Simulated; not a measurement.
Reaction (silylene formation by 1,1-elimination): `C[SiH]([SiH3])BO` → `OB[SiH3]` + `C[SiH]`

Program: an electronic-structure code. Geometries: PBE0-D4/def2-TZVP. ΔE: electronic, gas phase. CCSD(T)/CBS adds triple-zeta CCSD(T) − MP2 to the extrapolated MP2 energy (def2 sets, frozen cores). This one scheme is used for every species. DFT in def2-TZVPP. Each species was taken in one conformer, which may not be the lowest.

`C[SiH]([SiH3])BO`:

```xyz
14

C     1.880    0.233   -0.360
Si    0.135    0.614    0.232
Si   -0.540   -0.951    1.846
B    -1.254    0.583   -1.236
O    -0.928    0.023   -2.425
H     2.588    0.214    0.471
H     1.907   -0.738   -0.858
H     2.213    0.987   -1.077
H     0.097    1.944    0.914
H    -0.573   -2.324    1.265
H     0.397   -0.974    3.005
H    -1.903   -0.641    2.359
H    -2.370    1.011   -1.076
H    -1.650    0.019   -3.060
```

`OB[SiH3]`:

Cartesian coordinates in Å:
```
O -1.639 0.764 0.304
B -0.729 -0.229 0.396
Si 1.099 0.013 -0.445
H -2.476 0.561 0.732
H -1.022 -1.243 0.981
H 1.338 -1.069 -1.444
H 2.154 -0.123 0.601
H 1.276 1.326 -1.123
```

`C[SiH]`:

```xyz
6

C    -0.049    0.448   -0.277
Si    0.285   -1.415   -0.250
H    -1.029    0.655    0.170
H    -0.013    0.886   -1.275
H     0.680    0.960    0.364
H     0.126   -1.534    1.268
```

CCSD(T)/CBS gives +57.0 kcal/mol.

(1) Another level gave +57.8 kcal/mol. Which?
A. CAM-B3LYP-D4/def2-TZVPP
B. LDA (SPW92)/def2-TZVPP
C. BLYP-D4/def2-TZVPP
D. BHLYP-D4/def2-TZVPP

(2) What do rigid-rotor, harmonic-oscillator terms from PBE0-D4/def2-TZVP frequencies (298.15 K, 1 bar) make of the CCSD(T)/CBS value? (Best estimate.)

Largest T1 diagnostic among the species: 0.014.

Answers

(1) D. BHLYP-D4 57.8, CAM-B3LYP-D4 56.8, LDA (SPW92) 64.7, BLYP-D4 53.7 kcal/mol.

(2) The program gave: ΔZPE = -3.1 kcal/mol, ΔH = +54.4 kcal/mol, ΔS = 160 J/(mol·K), ΔG = +43.0 kcal/mol. Modes under 50 cm⁻¹ make the entropy rough.

Leaving LDA and LC-ωPBE aside and taking each functional with its dispersion term where it has one, the values, not all of them listed here, spread over 8.8 kcal/mol, from BLYP-D4 to r2SCAN0-D4. LDA lies +7.4 kcal/mol from PBE without D4. From BLYP to BHLYP (50 % exact exchange), in def2-TZVPP and without D4, ΔE moves by +5.3 kcal/mol.

CCSD(T)/CBS has its own doubt, a few kJ/mol and more with outer-core shells, so smaller differences from it don't rank the levels.

Wall times of runs on species here (6 to 14 atoms): BLYP-D4/def2-TZVPP single point (3 runs), 1 to 1.5 s each; PBE0-D4/def2-TZVPP single point (3 runs), 0.9 to 2.2 s each; CAM-B3LYP-D4/def2-TZVPP single point (3 runs), 1 to 2.6 s each; B3LYP-D4/def2-TZVPP single point (3 runs), 1.7 to 3.8 s each; PBE0-D4/def2-TZVP relaxation (3 runs), 9 to 19 s each; PBE0-D4/def2-TZVP vibrational analysis (3 runs), 24 s to 2.1 min each. They ran on 2 to 4 threads of Arm Neoverse V1 or Intel Xeon 6975P-C (where recorded). Some hosts were shared, and the program was a development build.
